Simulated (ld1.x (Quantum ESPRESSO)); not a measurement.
**Pseudopotential generation for aluminium: PAW, LDA (PZ), scalar-relativistic.**

ld1.x (Quantum ESPRESSO) 7.5 input, shortened:

```
&input
   title='Al', zed=13., rel=1, dft='PZ', iswitch=3,
   config='[Ne] 3s2 3p1'
 /
 &inputp
   pseudotype=3, lpaw=.true., tm=.true., lloc=-1, rcloc=1.10,
   nlcc=.true., new_core_ps=.true., rcore=1.00,
   which_augfun='BG', rmatch_augfun=0.65
 /
4
2S  1  0   2.00   0.00  0.85  1.05  0.0
3S  2  0   2.00   0.00  0.85  1.05  0.0
2P  2  1   6.00   0.00  0.90  1.20  0.0
3P  3  1   1.00   0.00  0.90  1.20  0.0
 &test
   configts(1)='2s2 2p6 3s2 3p1'
 /
```

All-electron outer shells of the reference configuration (LDA (PZ), scalar-relativistic, ld1.x):

```tsv
shell	level (eV)	outermost node (bohr)	outermost maximum (bohr)
1s	-1504.30	–	0.08
2s	-107.50	0.17	0.50
2p	-69.71	–	0.43
3s	-7.84	0.80	2.06
3p	-2.79	0.82	2.64
```

Results:

| Property | Result |
| --- | --- |
| Cutoffs needed | 90 Ry and 140 Ry (the cutoffs (Ry, on a coarse ladder) from which the occupation-weighted sum of valence levels, in a spherical-Bessel basis at the reference potential, stays within 10 and 1 mRy of its value at 400 Ry) |
| Ghost test | no extra level below or beside the all-electron valence levels (s, p, d, f tested) (spherical-Bessel basis up to 400 Ry, 20 bohr box) |
| Configuration tests | test run stopped at test 1 of 9 (negative rho) |
| Lowest eigenvalue of the overlap operator | 0.13 (p channel) |

Generation and tests took about 0.6 s on one core of a shared server CPU.
